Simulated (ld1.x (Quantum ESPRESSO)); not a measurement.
**Building the TM potential for rhodium (PBEsol, scalar-relativistic).**

The input file (ld1.x (Quantum ESPRESSO) 7.5):

```
&input
   title='Rh', zed=45., rel=1, dft='PBESOL', iswitch=3,
   config='[Kr] 4d8 4f-2 5s0.5 5p0',
   nld=4, rlderiv=2.00, eminld=-8.0, emaxld=5.0, deld=0.04
 /
 &inputp
   pseudotype=2, tm=.true., lloc=-2, rcloc=1.75,
   nlcc=.true., new_core_ps=.true.,
   file_pseudopw='Rh.UPF', file_wfcaegen='ae.wfc', file_wfcncgen='nc.wfc', file_beta='beta', file_chi='chi'
 /
4
4S  1  0   2.00   0.00  1.55  1.55  0.0
4P  2  1   6.00   0.00  1.85  1.85  0.0
4D  3  2   8.00   0.00  1.35  1.35  0.0
4F  4  3  -2.00   0.45  1.70  1.70  0.0
 &test
   configts(1)='4s2 4p6 4d8 5s0.5 5p0'
 /
```

Command:

```bash
ld1.x < Rh.in > Rh.out
```

The program printed (shortened: banner, matrices, multipoles, cross overlaps and the repeated all-electron block are left out):

```
Program LD1 v.7.5
     --------------------------- All-electron run ----------------------------

     Rh
     scalar relativistic calculation

     atomic number is 45.00
     dft =PBESOL   lsd =0 sic =0 latt =0  beta=0.20 tr2=1.0E-14
     Exchange-correlation= PBESOL
                           (   1   4  10   8   0   0   0)
     mesh =1233 r(mesh) =  98.82371 a.u. xmin = -7.00 dx = 0.01250
     1 Ry =  13.60569312 eV, c = 137.03599908

     n l     nl                  e(Ry)          e(Ha)          e(eV)
     1 0     1S 1( 2.00)     -1692.6095      -846.3047    -23029.1251
     2 0     2S 1( 2.00)      -245.6291      -122.8146     -3341.9543
     2 1     2P 1( 6.00)      -220.2024      -110.1012     -2996.0067
     3 0     3S 1( 2.00)       -44.0925       -22.0463      -599.9091
     3 1     3P 1( 6.00)       -35.7349       -17.8675      -486.1987
     4 0     4S 1( 2.00)        -6.3285        -3.1642       -86.1030
     4 1     4P 1( 6.00)        -3.9741        -1.9870       -54.0701
     3 2     3D 1(10.00)       -22.3609       -11.1804      -304.2352
     4 2     4D 1( 8.00)        -0.7069        -0.3534        -9.6174
     5 0     5S 1( 0.50)        -0.5460        -0.2730        -7.4287
     5 1     5P 1( 0.00)        -0.2423        -0.1211        -3.2962

     final scf error:  4.5E-15 reached in  31 iterations

     Etot =   -9563.241623 Ry,   -4781.620811 Ha, -130114.530782 eV

     Ekin =    9903.535383 Ry,    4951.767692 Ha,  134744.463258 eV
     Encl =  -23077.101500 Ry,  -11538.550750 Ha, -313979.961181 eV
     Eh   =    3882.335330 Ry,    1941.167665 Ha,   52821.863098 eV
     Exc  =    -272.010836 Ry,    -136.005418 Ha,   -3700.895958 eV

     normalization and overlap integrals

     s(1S/1S) =  1.000000  <r> =   0.0326  <r2> =    0.0014  r(max) =   0.0211
     s(2S/2S) =  1.000000  <r> =   0.1420  <r2> =    0.0238  r(max) =   0.1201
     s(2P/2P) =  1.000000  <r> =   0.1237  <r2> =    0.0187  r(max) =   0.0959
     s(3S/3S) =  1.000000  <r> =   0.3909  <r2> =    0.1749  r(max) =   0.3520
     s(3P/3P) =  1.000000  <r> =   0.3907  <r2> =    0.1774  r(max) =   0.3433
     s(4S/4S) =  1.000000  <r> =   0.9804  <r2> =    1.0902  r(max) =   0.8766
     s(4P/4P) =  1.000000  <r> =   1.0824  <r2> =    1.3450  r(max) =   0.9449
     s(3D/3D) =  1.000000  <r> =   0.3705  <r2> =    0.1641  r(max) =   0.2918
     s(4D/4D) =  1.000000  <r> =   1.5688  <r2> =    3.0451  r(max) =   1.1541
     s(5S/5S) =  1.000000  <r> =   3.0946  <r2> =   10.9899  r(max) =   2.5685
     s(5P/5P) =  1.000000  <r> =   4.3158  <r2> =   21.7330  r(max) =   3.4241

     ------------------------ End of All-electron run ------------------------

     --------------------- Generating NC pseudopotential ---------------------

      Generating local potential from pseudized AE potential:
      Matching radius rcloc =   1.7500
      Enforcing V''(0)=0 (lloc=-2)

      Local pseudo, rcloc= 1.765 Estimated cut-off energy=    10.42 Ry

      Computing core charge for nlcc:

       r > 0.64 : true rho core
      Core charge pseudized with two Bessel functions
      Integrated core pseudo-charge :  16.97

      Wfc   4S  rcut= 1.558  Using Troullier-Martins method

      Wfc   4P  rcut= 1.856  Using Troullier-Martins method

      Wfc   4D  rcut= 1.341  Using Troullier-Martins method

      Wfc   4F  rcut= 1.679  Using Troullier-Martins method

     ------------------- End of pseudopotential generation -------------------

     Computing logarithmic derivative in   1.98796
     Computing logarithmic derivative in   1.98796
     Computing the partial wave expansion
     R is outside the sphere for l=    0 j= 0.00
     R is outside the sphere for l=    1 j= 0.00
     R is outside the sphere for l=    2 j= 0.00
     R is outside the sphere for l=    3 j= 0.00

     ---------------------- Testing the pseudopotential ----------------------

     Rh
     scalar relativistic calculation

     atomic number is 45.00   valence charge is 17.00
     dft =PBESOL   lsd =0 sic =0 latt =0  beta=0.20 tr2=1.0E-14
     mesh =1233 r(mesh) =  98.82371 xmin = -7.00 dx = 0.01250

     n l     nl             e AE (Ry)        e PS (Ry)    De AE-PS (Ry)
     1 0     4S   1( 2.00)       -6.32845       -6.32845       -0.00000
     2 1     4P   1( 6.00)       -3.97408       -3.97408       -0.00000
     3 2     4D   1( 8.00)       -0.70687       -0.70686       -0.00001
     2 0     5S   1( 0.50)       -0.54600       -0.57205        0.02605  !
     3 1     5P   1( 0.00)       -0.24226       -0.23903       -0.00323

     eps = 3.7E-15  iter = 11

     Etot =   -9563.241623 Ry,   -4781.620811 Ha, -130114.530782 eV
     Etotps =  -293.824932 Ry,    -146.912466 Ha,   -3997.691850 eV

     Ekin =      77.706134 Ry,      38.853067 Ha,    1057.245816 eV
     Encl =    -416.069660 Ry,    -208.034830 Ha,   -5660.916108 eV
     Ehrt =     185.805679 Ry,      92.902839 Ha,    2528.015046 eV
     Ecxc =     -97.636474 Ry,     -48.818237 Ha,   -1328.411908 eV
     (Ecc =     -71.389660 Ry,     -35.694830 Ha,    -971.305812 eV)
     Epseu=     -43.630610 Ry,     -21.815305 Ha,    -593.624695 eV

     ---------------------- End of pseudopotential test ----------------------
```

The potential misses its own reference levels by up to 0.4 eV. ld1.x takes every shell without a wave as core, so the model core holds the 5s electrons as well and exchange and correlation see them twice. This cancels in the reference configuration, but the file is broken for other ones, and its errors say nothing about a proper core correction.

Generation and configuration tests took about 1.4 s on one core of a shared server CPU.

Transferability test of the new file with ld1.x, input:

```
&input
   title='Rh', zed=45., rel=1, dft='PBESOL', iswitch=2,
   config='[Kr] 4d8 4f-2 5s0.5 5p0'
 /
 &test
   file_pseudo='Rh.UPF', nconf=8,
   configts(1)='4s2 4p6 4d8 5s0.5 5p0',
   configts(2)='4s2 4p6 4d8 5s1 5p0',
   configts(3)='4s2 4p6 4d8 5s0 5p0',
   configts(4)='4s2 4p6 4d7 5s0 5p0',
   configts(5)='4s2 4p6 4d7 5s1 5p0',
   configts(6)='4s2 4p5 4d8 5s1 5p0',
   configts(7)='4s2 4p6 4d8 5s0 5p1',
   configts(8)='4s1 4p6 4d8 5s1 5p0'
 /
```

```bash
ld1.x < Rh.test.in > Rh.test.out
```

Pseudopotential blocks of its output, shortened (energy terms left out):

```
     ---------------------- Testing the pseudopotential ----------------------

     n l     nl             e AE (Ry)        e PS (Ry)    De AE-PS (Ry)
     1 0     4S   1( 2.00)       -6.32845       -6.32845       -0.00000
     2 1     4P   1( 6.00)       -3.97408       -3.97408       -0.00000
     3 2     4D   1( 8.00)       -0.70687       -0.70686       -0.00001
     2 0     5S   1( 0.50)       -0.54600       -0.57205        0.02605  !
     3 1     5P   1( 0.00)       -0.24226       -0.23903       -0.00323

     eps = 9.7E-15  iter = 10

     Etot =   -9563.241623 Ry,   -4781.620811 Ha, -130114.530783 eV
     Etotps =  -293.824932 Ry,    -146.912466 Ha,   -3997.691857 eV

     ---------------------- End of pseudopotential test ----------------------

          ---------------------- Testing the pseudopotential ----------------------

     n l     nl             e AE (Ry)        e PS (Ry)    De AE-PS (Ry)
     1 0     4S   1( 2.00)       -6.05851       -6.04651       -0.01200  !
     2 1     4P   1( 6.00)       -3.70279       -3.69203       -0.01076  !
     3 2     4D   1( 8.00)       -0.43753       -0.42835       -0.00918  !
     2 0     5S   1( 1.00)       -0.31789       -0.33207        0.01418  !
     3 1     5P   1( 0.00)       -0.05850       -0.04998       -0.00852  !

     eps = 1.4E-16  iter = 12

     Etot =   -9563.456827 Ry,   -4781.728413 Ha, -130117.458778 eV
     Etotps =  -294.050165 Ry,    -147.025082 Ha,   -4000.756302 eV
     dEtot_ae =      -0.215204 Ry
     dEtot_ps =      -0.225233 Ry,   Delta E=       0.010029 Ry

     ---------------------- End of pseudopotential test ----------------------

          ---------------------- Testing the pseudopotential ----------------------

     n l     nl             e AE (Ry)        e PS (Ry)    De AE-PS (Ry)
     1 0     4S   1( 2.00)       -6.62286       -6.63668        0.01382  !
     2 1     4P   1( 6.00)       -4.26980       -4.28196        0.01216  !
     3 2     4D   1( 8.00)       -0.99860       -1.00879        0.01019  !
     2 0     5S   1( 0.00)       -0.78932       -0.82886        0.03954  !
     3 1     5P   1( 0.00)       -0.44685       -0.45221        0.00535  !

     eps = 7.6E-15  iter =  8

     Etot =   -9562.908409 Ry,   -4781.454204 Ha, -130109.997170 eV
     Etotps =  -293.475319 Ry,    -146.737659 Ha,   -3992.935126 eV
     dEtot_ae =       0.333214 Ry
     dEtot_ps =       0.349613 Ry,   Delta E=      -0.016399 Ry

     ---------------------- End of pseudopotential test ----------------------

          ---------------------- Testing the pseudopotential ----------------------

     n l     nl             e AE (Ry)        e PS (Ry)    De AE-PS (Ry)
     1 0     4S   1( 2.00)       -7.59734       -7.61637        0.01903  !
     2 1     4P   1( 6.00)       -5.23197       -5.24952        0.01755  !
     3 2     4D   1( 7.00)       -1.89154       -1.90683        0.01528  !
     2 0     5S   1( 0.00)       -1.44012       -1.50253        0.06241  !
     3 1     5P   1( 0.00)       -1.00206       -1.01057        0.00851  !

     eps = 9.6E-15  iter = 12

     Etot =   -9561.474493 Ry,   -4780.737246 Ha, -130090.487750 eV
     Etotps =  -292.028448 Ry,    -146.014224 Ha,   -3973.249448 eV
     dEtot_ae =       1.767130 Ry
     dEtot_ps =       1.796484 Ry,   Delta E=      -0.029354 Ry

     ---------------------- End of pseudopotential test ----------------------

          ---------------------- Testing the pseudopotential ----------------------

     n l     nl             e AE (Ry)        e PS (Ry)    De AE-PS (Ry)
     1 0     4S   1( 2.00)       -6.91934       -6.90693       -0.01240  !
     2 1     4P   1( 6.00)       -4.55351       -4.54385       -0.00966  !
     3 2     4D   1( 7.00)       -1.22804       -1.22121       -0.00683  !
     2 0     5S   1( 1.00)       -0.89345       -0.92600        0.03255  !
     3 1     5P   1( 0.00)       -0.51974       -0.51179       -0.00795  !

     eps = 3.3E-15  iter = 13

     Etot =   -9562.637881 Ry,   -4781.318940 Ha, -130106.316453 eV
     Etotps =  -293.238964 Ry,    -146.619482 Ha,   -3989.719362 eV
     dEtot_ae =       0.603742 Ry
     dEtot_ps =       0.585968 Ry,   Delta E=       0.017775 Ry

     ---------------------- End of pseudopotential test ----------------------

          ---------------------- Testing the pseudopotential ----------------------

     n l     nl             e AE (Ry)        e PS (Ry)    De AE-PS (Ry)
     1 0     4S   1( 2.00)       -7.03157       -7.03241        0.00084
     2 1     4P   1( 5.00)       -4.65359       -4.65022       -0.00336
     3 2     4D   1( 8.00)       -1.29360       -1.28565       -0.00795  !
     2 0     5S   1( 1.00)       -0.90405       -0.94105        0.03699  !
     3 1     5P   1( 0.00)       -0.52393       -0.51514       -0.00879  !

     eps = 7.2E-15  iter = 13

     Etot =   -9559.297159 Ry,   -4779.648579 Ha, -130060.863611 eV
     Etotps =  -289.895175 Ry,    -144.947587 Ha,   -3944.224784 eV
     dEtot_ae =       3.944464 Ry
     dEtot_ps =       3.929757 Ry,   Delta E=       0.014707 Ry

     ---------------------- End of pseudopotential test ----------------------

          ---------------------- Testing the pseudopotential ----------------------

     n l     nl             e AE (Ry)        e PS (Ry)    De AE-PS (Ry)
     1 0     4S   1( 2.00)       -6.18756       -6.19653        0.00897  !
     2 1     4P   1( 6.00)       -3.83306       -3.84081        0.00775  !
     3 2     4D   1( 8.00)       -0.56306       -0.56888        0.00581  !
     2 0     5S   1( 0.00)       -0.40422       -0.43091        0.02669  !
     3 1     5P   1( 1.00)       -0.12524       -0.12030       -0.00494

     eps = 5.4E-16  iter = 16

     Etot =   -9563.187491 Ry,   -4781.593746 Ha, -130113.794281 eV
     Etotps =  -293.753566 Ry,    -146.876783 Ha,   -3996.720879 eV
     dEtot_ae =       0.054132 Ry
     dEtot_ps =       0.071366 Ry,   Delta E=      -0.017234 Ry

     ---------------------- End of pseudopotential test ----------------------

          ---------------------- Testing the pseudopotential ----------------------

     n l     nl             e AE (Ry)        e PS (Ry)    De AE-PS (Ry)
     1 0     4S   1( 1.00)       -7.06107       -7.07730        0.01623  !
     2 1     4P   1( 6.00)       -4.67816       -4.68078        0.00262
     3 2     4D   1( 8.00)       -1.30647       -1.29696       -0.00950  !
     2 0     5S   1( 1.00)       -0.90309       -0.94377        0.04069  !
     3 1     5P   1( 0.00)       -0.52298       -0.51415       -0.00882  !

     eps = 5.3E-15  iter = 12

     Etot =   -9556.916705 Ry,   -4778.458353 Ha, -130028.475891 eV
     Etotps =  -287.505878 Ry,    -143.752939 Ha,   -3911.716745 eV
     dEtot_ae =       6.324918 Ry
     dEtot_ps =       6.319054 Ry,   Delta E=       0.005864 Ry

     ---------------------- End of pseudopotential test ----------------------
```
